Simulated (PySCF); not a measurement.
A series of related molecules.

All values: PBE0/def2-SVPD (PySCF) at GFN2-xTB geometries, gas phase, one conformer each. Core orbitals are frozen in the response; Δα² is half the sum of the squared differences of the principal polarisabilities.

(1) Rank by dipole moment, highest first.
A. `[CH3:1][O:2][C:3]1=[CH:4][SiH2:5][CH:6]=[CH:7]1` with C1–O2–C3–C4 0°
B. `[O:1]=[CH:2][NH:3][C:4]1=[CH:5][SiH2:6][CH:7]=[CH:8]1` with O1–C2–N3–C4 0°, C2–N3–C4–C5 0°
C. `FC1=C[SiH2]C=C1`
D. `FC(F)(F)C1=C[SiH2]C=C1`
E. `ClC(Cl)(Cl)C1=C[SiH2]C=C1`
F. `[Cl:1][CH:2]([Cl:3])[C:4]1=[CH:5][SiH2:6][CH:7]=[CH:8]1` with Cl1–C2–C4–C5 -120°

(2) Rank by polarisability anisotropy Δα, lowest first.
A. `[O:1]=[CH:2][NH:3][C:4]1=[CH:5][SiH2:6][CH:7]=[CH:8]1` with O1–C2–N3–C4 0°, C2–N3–C4–C5 0°
B. `[O:1]=[CH:2][O:3][C:4]1=[CH:5][SiH2:6][CH:7]=[CH:8]1` with O1–C2–O3–C4 0°, C2–O3–C4–C5 0°
C. `[CH3:1][O:2][C:3]1=[CH:4][SiH2:5][CH:6]=[CH:7]1` with C1–O2–C3–C4 0°
D. `[Cl:1][CH:2]([Cl:3])[C:4]1=[CH:5][SiH2:6][CH:7]=[CH:8]1` with Cl1–C2–C4–C5 -120°
E. `FC1=C[SiH2]C=C1`
F. `FC(F)(F)C1=C[SiH2]C=C1`

Results:

(1) B (3.76 D), D (2.82 D), E (2.15 D), F (2.00 D), C (1.56 D), A (1.07 D).

(2) E (4.51 Å³), F (5.41 Å³), C (6.36 Å³), D (6.95 Å³), B (7.17 Å³), A (8.42 Å³).

All values together:

```
                   SMILES    formula  μ (D)  HOMO (eV)  LUMO (eV)  α (Å³)  Δα (Å³)  electrons  α per electron (Å³)
         COC1=C[SiH2]C=C1    C5H8OSi   1.07      -6.40      -1.18   12.97     6.36         60                0.216
          FC1=C[SiH2]C=C1    C4H5FSi   1.56      -6.93      -1.65   10.29     4.51         52                0.198
         ClC1=C[SiH2]C=C1   C4H5ClSi   1.57      -6.94      -1.80   12.50     7.11         60                0.208
       O=CNC1=C[SiH2]C=C1   C5H7NOSi   3.76      -6.54      -1.65   14.11     8.42         66                0.214
   FC(F)(F)C1=C[SiH2]C=C1   C5H5F3Si   2.82      -7.39      -2.11   12.28     5.41         76                0.162
       O=COC1=C[SiH2]C=C1   C5H6O2Si   2.03      -6.94      -1.75   13.10     7.17         66                0.199
    ClC(Cl)C1=C[SiH2]C=C1  C5H6Cl2Si   2.00      -7.15      -1.90   16.51     6.95         84                0.197
ClC(Cl)(Cl)C1=C[SiH2]C=C1  C5H5Cl3Si   2.15      -7.29      -2.04   18.35     6.58        100                0.184
```

Conformers: `[CH3:1][O:2][C:3]1=[CH:4][SiH2:5][CH:6]=[CH:7]1` with C1–O2–C3–C4 0°; `[O:1]=[CH:2][NH:3][C:4]1=[CH:5][SiH2:6][CH:7]=[CH:8]1` with O1–C2–N3–C4 0°, C2–N3–C4–C5 0°; `[O:1]=[CH:2][O:3][C:4]1=[CH:5][SiH2:6][CH:7]=[CH:8]1` with O1–C2–O3–C4 0°, C2–O3–C4–C5 0°; `[Cl:1][CH:2]([Cl:3])[C:4]1=[CH:5][SiH2:6][CH:7]=[CH:8]1` with Cl1–C2–C4–C5 -120°.

Q: How closely does the mean polarisability follow the number of electrons in this set?

A: The correlation coefficient is 0.91; α per electron runs from 0.162 to 0.216 Å³.

Run times: 8 timed runs behind this (TDDFT PBE0/def2-SVPD; inputs of 11 to 15 atoms) took 32 s to 2.4 min of wall time each (median 95 s), on one thread of various AMD EPYC and Arm Neoverse processors. The hosts were shared, so the times are rough.
